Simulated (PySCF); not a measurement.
PySCF input for CH₄Cl₂InN, SMILES C[NH][In]([Cl])[Cl], PBE-D3(BJ)/def2-SVP. The structure is a stationary point at PBE-D3(BJ)/def2-SVP. The structure was generated by enumeration; whether it is a known compound was not checked. The def2 effective core potentials stand for the cores of In; spin–orbit coupling is left out. The values are those of a single conformer.

```python
import numpy as np
from pyscf import gto, scf, dft, df
from pyscf.hessian import thermo

mol = gto.M(
    atom='''
    In   -0.07101930   -0.06531115    0.08476896
    Cl   -0.37914672   -1.02421774    2.21463924
    Cl    1.31093129    1.84022008   -0.09167026
    N    -0.64850396   -0.99271591   -1.63552751
    C    -0.71348932   -0.29195419   -2.91033715
    H    -1.40939845   -1.66849444   -1.50594076
    H    -1.68328528    0.21921164   -3.11534351
    H    -0.52878097   -1.00111787   -3.74918014
    H     0.08153682    0.47934333   -2.96297174
    ''',
    basis='def2-SVP',
    ecp={'In': 'def2-svp'},
    charge=0,
    spin=0,
    max_memory=1600,
    verbose=3,
)
mf = dft.RKS(mol, xc='pbe').density_fit(auxbasis='def2-universal-jkfit')
mf.disp = 'd3bj'
mf.grids.level = 3
mf.conv_tol = 1e-11
mf.max_cycle = 100
mf.kernel()

# [left out here: the lines that compute and print the analytic Hessian (its translational invariance restored by hand, since the grid's response is missing), thermochemistry and intensities]
```

Log of the run:

```
converged SCF energy = -1205.03850228143

WARN: DFTD3 does not support analytical Hessian, using finite difference


WARN: Mole.unit (angstrom) is changed to Bohr

Mode                                 0                   1                   2
Irrep
Freq [cm^-1]                       56.2583             72.9437             85.9471
Reduced mass [au]                   4.9722              5.9874             26.3465
Force const [Dyne/A]                0.0093              0.0188              0.1147
Char temp [K]                      80.9432            104.9497            123.6587
Normal mode                   x     y     z       x     y     z       x     y     z
       0  In                 0.02  0.02 -0.01    0.04 -0.04 -0.01    0.02  0.01  0.03
       1  Cl                -0.03 -0.02 -0.04   -0.06  0.06  0.02   -0.07 -0.08 -0.03
       2  Cl                 0.02  0.02  0.07   -0.03  0.02  0.01   -0.01  0.02 -0.10
       3   N                -0.01 -0.05  0.03    0.04 -0.00 -0.03    0.01  0.01  0.04
       4   C                -0.11 -0.12 -0.00   -0.10  0.09  0.03   -0.01  0.00  0.03
       5   H                 0.01 -0.06  0.11    0.08 -0.05 -0.02    0.03 -0.01  0.04
       6   H                -0.13 -0.14  0.04   -0.15  0.05  0.13   -0.03 -0.04  0.03
       7   H                -0.18 -0.17  0.03   -0.12  0.16 -0.04    0.03  0.01  0.03
       8   H                -0.12 -0.13 -0.11   -0.15  0.14  0.03   -0.04  0.04  0.04
Mode                                 3                   4                   5
Irrep
Freq [cm^-1]                      119.1923            150.9580            242.3765
Reduced mass [au]                   3.3367              1.1985              3.2496
Force const [Dyne/A]                0.0279              0.0161              0.1125
Char temp [K]                     171.4912            217.1950            348.7258
Normal mode                   x     y     z       x     y     z       x     y     z
       0  In                 0.03 -0.02 -0.00   -0.01  0.00  0.00    0.00 -0.00  0.02
       1  Cl                -0.01  0.01 -0.00   -0.00 -0.01 -0.00   -0.00 -0.01  0.04
       2  Cl                -0.04  0.03  0.01   -0.00  0.01 -0.01   -0.00 -0.00 -0.01
       3   N                -0.16  0.06  0.03    0.06 -0.07 -0.01    0.04  0.11 -0.08
       4   C                 0.05 -0.02 -0.02    0.00  0.03  0.04   -0.05 -0.04 -0.16
       5   H                -0.26  0.17  0.03   -0.07  0.09  0.03    0.15 -0.01 -0.06
       6   H                 0.17  0.16 -0.11    0.17  0.45  0.29   -0.03 -0.00 -0.12
       7   H                -0.04 -0.11  0.04   -0.52 -0.03 -0.03   -0.20 -0.18 -0.07
       8   H                 0.21 -0.18 -0.03    0.32 -0.31 -0.14    0.01 -0.11 -0.35
Mode                                 6                   7                   8
Irrep
Freq [cm^-1]                      333.3961            372.4860            444.0965
Reduced mass [au]                  16.1030             42.8232              1.8957
Force const [Dyne/A]                1.0546              3.5007              0.2203
Char temp [K]                     479.6828            535.9244            638.9560
Normal mode                   x     y     z       x     y     z       x     y     z
       0  In                -0.01 -0.01 -0.02   -0.02 -0.04  0.03    0.01  0.01  0.03
       1  Cl                -0.01 -0.04  0.09    0.01  0.04 -0.09    0.00  0.01 -0.02
       2  Cl                 0.06  0.09 -0.01    0.06  0.08 -0.01   -0.02 -0.02  0.00
       3   N                -0.02 -0.05 -0.04    0.00  0.01  0.00    0.00 -0.11 -0.09
       4   C                -0.00  0.00 -0.02   -0.00 -0.00 -0.00   -0.02  0.01 -0.07
       5   H                -0.13  0.07 -0.01    0.02 -0.01 -0.00   -0.48  0.45  0.05
       6   H                -0.01 -0.02 -0.03   -0.00 -0.00  0.00   -0.06 -0.08 -0.06
       7   H                 0.06  0.04 -0.03   -0.01 -0.01  0.00    0.09  0.08 -0.12
       8   H                -0.03  0.03  0.04   -0.00 -0.01 -0.01   -0.09  0.09  0.01
Mode                                 9                  10                  11
Irrep
Freq [cm^-1]                      587.5919           1043.4454           1079.5654
Reduced mass [au]                   1.8270              1.1754              1.4231
Force const [Dyne/A]                0.3717              0.7540              0.9772
Char temp [K]                     845.4139           1501.2856           1553.2542
Normal mode                   x     y     z       x     y     z       x     y     z
       0  In                 0.01  0.01  0.02   -0.00 -0.00 -0.00    0.00  0.00  0.00
       1  Cl                -0.00  0.00 -0.00    0.00 -0.00  0.00   -0.00  0.00 -0.00
       2  Cl                 0.00 -0.00  0.00   -0.00 -0.00 -0.00   -0.00 -0.00  0.00
       3   N                -0.11 -0.10 -0.08    0.03  0.01  0.03    0.03 -0.01 -0.08
       4   C                -0.00  0.01 -0.04   -0.07 -0.03 -0.07   -0.08  0.04  0.10
       5   H                 0.25 -0.53 -0.29    0.13 -0.00  0.55    0.00  0.03 -0.03
       6   H                 0.07  0.14 -0.08    0.14  0.32 -0.18    0.05  0.07 -0.51
       7   H                 0.01  0.12 -0.13    0.20  0.22 -0.22    0.21 -0.30  0.44
       8   H                 0.07 -0.05  0.12    0.10 -0.16  0.43    0.17 -0.22  0.01
Mode                                12                  13                  14
Irrep
Freq [cm^-1]                     1094.9075           1307.9740           1390.5972
Reduced mass [au]                   3.6922              1.3196              1.1214
Force const [Dyne/A]                2.6079              1.3301              1.2776
Char temp [K]                    1575.3281           1881.8833           2000.7598
Normal mode                   x     y     z       x     y     z       x     y     z
       0  In                -0.00 -0.00 -0.00    0.00 -0.00 -0.00    0.00  0.00  0.00
       1  Cl                -0.00 -0.00 -0.00   -0.00 -0.00  0.00   -0.00  0.00 -0.00
       2  Cl                 0.00  0.00 -0.00    0.00  0.00  0.00   -0.00 -0.00  0.00
       3   N                 0.01 -0.09  0.15    0.05  0.02  0.09    0.01  0.00 -0.01
       4   C                -0.01  0.13 -0.12   -0.07 -0.05 -0.03    0.01  0.03 -0.09
       5   H                -0.00 -0.10  0.06   -0.18  0.12 -0.72   -0.01  0.01 -0.08
       6   H                -0.03  0.01 -0.27    0.09  0.26 -0.05   -0.08 -0.03  0.26
       7   H                 0.00 -0.14  0.13    0.19  0.11 -0.10   -0.19 -0.48  0.32
       8   H                 0.04  0.07 -0.28   -0.02 -0.09  0.15   -0.01  0.09  0.65
Mode                                15                  16                  17
Irrep
Freq [cm^-1]                     1412.8584           1437.2576           2914.9237
Reduced mass [au]                   1.0671              1.0359              1.0398
Force const [Dyne/A]                1.2550              1.2608              5.2053
Char temp [K]                    2032.7887           2067.8937           4193.9262
Normal mode                   x     y     z       x     y     z       x     y     z
       0  In                -0.00 -0.00 -0.00    0.00 -0.00 -0.00    0.00  0.00  0.00
       1  Cl                -0.00 -0.00  0.00   -0.00 -0.00  0.00   -0.00  0.00 -0.00
       2  Cl                 0.00  0.00 -0.00   -0.00  0.00  0.00   -0.00 -0.00 -0.00
       3   N                 0.01 -0.01 -0.00    0.02  0.01  0.02   -0.00  0.00 -0.00
       4   C                 0.04 -0.05  0.03    0.02  0.03  0.02   -0.03  0.02 -0.04
       5   H                 0.00  0.00  0.02   -0.03  0.04 -0.12    0.00 -0.00 -0.00
       6   H                 0.28  0.30 -0.44   -0.17 -0.48 -0.42    0.67 -0.35  0.11
       7   H                -0.41 -0.08 -0.03   -0.47  0.19 -0.26   -0.10  0.34  0.38
       8   H                -0.43  0.44  0.06    0.24 -0.21  0.30   -0.24 -0.22  0.01
Mode                                18                  19                  20
Irrep
Freq [cm^-1]                     2977.9215           3046.3462           3479.6980
Reduced mass [au]                   1.1023              1.0996              1.0751
Force const [Dyne/A]                5.7594              6.0126              7.6699
Char temp [K]                    4284.5661           4383.0139           5006.5106
Normal mode                   x     y     z       x     y     z       x     y     z
       0  In                -0.00 -0.00 -0.00   -0.00  0.00 -0.00   -0.00  0.00  0.00
       1  Cl                -0.00  0.00 -0.00   -0.00 -0.00 -0.00    0.00 -0.00 -0.00
       2  Cl                -0.00 -0.00  0.00    0.00 -0.00  0.00    0.00  0.00 -0.00
       3   N                 0.00 -0.00  0.00   -0.00 -0.00  0.00   -0.05 -0.05  0.01
       4   C                -0.06  0.05  0.04    0.06  0.06  0.01   -0.00  0.00 -0.00
       5   H                -0.00 -0.01 -0.00    0.01  0.01  0.00    0.71  0.64 -0.12
       6   H                 0.49 -0.24  0.09   -0.15  0.09 -0.02    0.00 -0.00 -0.00
       7   H                 0.12 -0.50 -0.57    0.06 -0.17 -0.19   -0.00 -0.00  0.00
       8   H                 0.07  0.10  0.00   -0.65 -0.62  0.03    0.01  0.01  0.00
temperature 298.1500 [K]
pressure 101325.00 [Pa]
Rotational constants [GHz] 2.05802 1.38279 0.83414
Symmetry number 1
Zero-point energy (ZPE) 0.05388 [Eh]   141462.848 [J/mol]
                           tot       elec      trans        rot        vib
Entropy [J/mol/K]       398.135      0.000    175.771    122.568     99.795
Cv [J/mol/K]            102.111      0.000     12.472     12.472     77.168
Cp [J/mol/K]            110.426      0.000     20.786     12.472     77.168
Internal energy [J/mol]                      3718.434   3718.434 155843.850
Internal energy [Eh]   -1204.97631  -1205.03850
Enthalpy [J/mol]                             6197.391   3718.434 155843.850
Enthalpy [Eh]          -1204.97537
Gibbs free energy [J/mol]                  -46208.800 -32825.302 126089.921
Gibbs free energy [Eh] -1205.02058
mode   freq/cm-1   IR/(km/mol)
   1       56.26         1.909
   2       72.94         2.471
   3       85.95         8.484
   4      119.19         5.817
   5      150.96         5.968
   6      242.38         9.771
   7      333.40        15.346
   8      372.49        57.326
   9      444.10        59.638
  10      587.59        36.292
  11     1043.45         7.808
  12     1079.57         4.430
  13     1094.91        73.573
  14     1307.97         9.427
  15     1390.60        16.017
  16     1412.86        20.188
  17     1437.26         5.220
  18     2914.92        99.068
  19     2977.92        25.238
  20     3046.35         7.756
  21     3479.70        19.694
max |gradient| / (hartree/bohr): 0.0001263855992295938
APT charges: [ 1.3374 -0.527  -0.5078 -0.5865  0.2841  0.1117 -0.0704 -0.0609  0.0194]
```

The calculation finished and met its thresholds.

Cost: about 3 core-minutes (a rough figure).
